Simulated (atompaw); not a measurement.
# neptunium: PAW (atompaw) pseudisation with PBE, scalar-relativistic reference atom.

- Element: neptunium
- Generator: atompaw 4.2.0.5
- Type: PAW
- Functional: PBE
- Relativity: scalar-relativistic
- Frozen core: [Xe] 4f14 5d10 6s2
- Valence charge: 13
- Reference configuration: 5f4 6p6 6d1 7s2 7p0
- Partial waves: 7s (bound): rc 3.00 bohr; 7s channel at 0.45 Ry: rc 2.75 bohr; 6p (bound): rc 1.95 bohr; 7p (bound, empty): rc 3.00 bohr; 6d (bound): rc 3.00 bohr; 6d channel at 2.35 Ry: rc 3.00 bohr; 5f (bound): rc 1.55 bohr; 5f channel at 2.25 Ry: rc 1.55 bohr
- Local potential: troulliermartins scheme with l = 4 at 0 Ry, radius 2.15 bohr
- Core correction: smooth core density matched at 2.95 bohr
- Augmentation charge: besselshape compensation charge, radius 2.20 bohr; PAW radius 3.00 bohr; waves and projectors: custom polynom gramschmidtortho

All-electron outer shells of the reference configuration (PBE, scalar-relativistic, ld1.x):

```
shell  level (eV)  outermost node (bohr)  outermost maximum (bohr)
   5d     -104.66                   0.42                      0.78
   6s      -49.96                   0.76                      1.32
   6p      -23.99                   0.87                      1.58
   7s       -4.30                   1.71                      3.42
   5f       -4.27                   0.43                      1.02
   6d       -2.26                   1.05                      2.35
   7p       -1.14                   2.17                      4.92
```

Results:

* Cutoffs needed: 70 Ry and 110 Ry (the cutoffs (Ry, on a coarse ladder) from which the occupation-weighted sum of valence levels, in a spherical-Bessel basis at the reference potential, stays within 10 and 1 mRy of its value at 400 Ry)
* Ghost test: ghost state, extra bound levels that the all-electron valence spectrum of the same l lacks: s at -31.5 eV; a true bound ghost makes a file unfit for plane-wave use (spherical-Bessel basis up to 400 Ry, 20 bohr box)
* Lowest eigenvalue of the overlap operator: 0.13 (s channel)
* Overlap eigenvalues printed by atompaw (projector basis): 0.425, 0.713, 1.38, 1.71, 11.9, 27.5, 67, 225
* Share of each valence orbital outside the PAW sphere: 7s 76 %, 6p 4 %, 7p 95 %, 6d 48 %, 5f 3 %

Generation and tests took about 24 s on one core of a shared server CPU.
